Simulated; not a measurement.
Input file:

```yaml
crystal:
  periodic: [false, false, false]
  atoms:
    - { symbol: Al, position_ang: [0.0, 0.0, 0.0] }
    - { symbol: H, position_ang: [1.104, 0.0, 1.3707] }
    - { symbol: F, position_ang: [1.8591, 0.0, 0.3402] }
    - { symbol: O, position_ang: [-1.5415, 0.0, -0.89] }
    - { symbol: Si, position_ang: [-2.6907, -1.2238, -0.8267] }
    - { symbol: H, position_ang: [-2.2881, -2.2198, 0.162] }
    - { symbol: H, position_ang: [-3.9833, -0.6595, -0.4496] }
    - { symbol: H, position_ang: [-2.8007, -1.8572, -2.1376] }
basis:
  gaussian: { orbitals: cc-pVDZ }
hamiltonian:
  xc: hf
relax:
  f_tol: 0.15
  max_steps: 25
  restrain:
    - { distance: [1, 2], at: 2.12, k: 30.0 }
    - { distance: [0, 1], at: 1.56, k: 30.0 }
    - { distance: [0, 2], at: 1.69, k: 30.0 }
```

Launched with:

```bash
$ dft run input.yaml --threads 1 --pin off --max-ram 2048MiB --backend cpu --events-out ev --progress --plain --runs-dir out
```

Hardware: 1 thread of Arm Neoverse N1, with other jobs on the host.

Q: Roughly how long does this run take, and how much memory?

A: 43 s, with a peak of 0.15 GiB, for 13 ionic steps.
